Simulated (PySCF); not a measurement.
Ground-state electric properties of a mixed set of molecules.

All values: CAM-B3LYP/def2-SVPD (PySCF) at GFN2-xTB geometries, gas phase, one conformer each. Core orbitals are frozen in the response; Δα² is half the sum of the squared differences of the principal polarisabilities.

(1) Rank by HOMO–LUMO gap, highest first.
A. `NC(=O)C#CC(F)(F)F`
B. `[C@H]12[C@@](F)(CC(C#C)=C2)C1`
C. `COC[C@@H](F)Cl`
D. `C#CC1=CC(C)=C[C@@H]1F`
E. `[H]/N=C\C/C=C\[SiH2]Cl`

(2) Rank by mean static polarisability, lowest first.
A. `C1=C(C#C)C[C@@]2(F)C[C@@H]12`
B. `NC(=O)C#CC(F)(F)F`
C. `O(C)C[C@@H](F)Cl`
D. `[H]/N=C\C/C=C\[SiH2]Cl`

Results:

(1) C (10.70 eV), A (9.25 eV), E (8.59 eV), B (8.09 eV), D (6.85 eV).

(2) C (8.68 Å³), B (9.20 Å³), A (13.17 Å³), D (13.99 Å³).

All values together:

```csv
SMILES,formula,μ (D),HOMO (eV),LUMO (eV),α (Å³),Δα (Å³),electrons,α per electron (Å³)
[H]/N=C\C/C=C\[SiH2]Cl,C4H8ClNSi,3.34,-8.78,-0.19,13.99,6.31,70,0.200
NC(=O)C#CC(F)(F)F,C4H2F3NO,4.21,-10.04,-0.79,9.20,5.69,68,0.135
COC[C@@H](F)Cl,C3H6ClFO,2.69,-9.51,1.19,8.68,3.05,58,0.150
C#CC1=C[C@@H]2C[C@]2(F)C1,C8H7F,1.42,-7.97,0.12,13.17,8.09,64,0.206
C#CC1=CC(C)=C[C@@H]1F,C8H7F,2.53,-7.62,-0.78,14.10,10.16,64,0.220
```

Conformers: `[H]/[N:1]=[CH:2]\[CH2:3]/[CH:4]=[CH:5]\[SiH2:6][Cl:7]` with N1–C2–C3–C4 117°, C2–C3–C4–C5 102°, C4–C5–Si6–Cl7 -62°; `[NH2:1][C:2](=[O:3])[C:4]#[C:5][C:6]([F:7])([F:8])[F:9]` with H–N1–C2–O3 180° and 0°; `[CH3:1][O:2][CH2:3][C@@H:4]([F:5])[Cl:6]` with C1–O2–C3–C4 -177°, O2–C3–C4–F5 77°.

Run times: 5 timed runs behind this (TDDFT CAM-B3LYP/def2-SVPD; inputs of 11 to 16 atoms) took 32 to 80 s of wall time each (median 70 s), on one thread of various Arm Neoverse and Intel Xeon processors (where recorded). Some hosts were shared, so the times are rough.
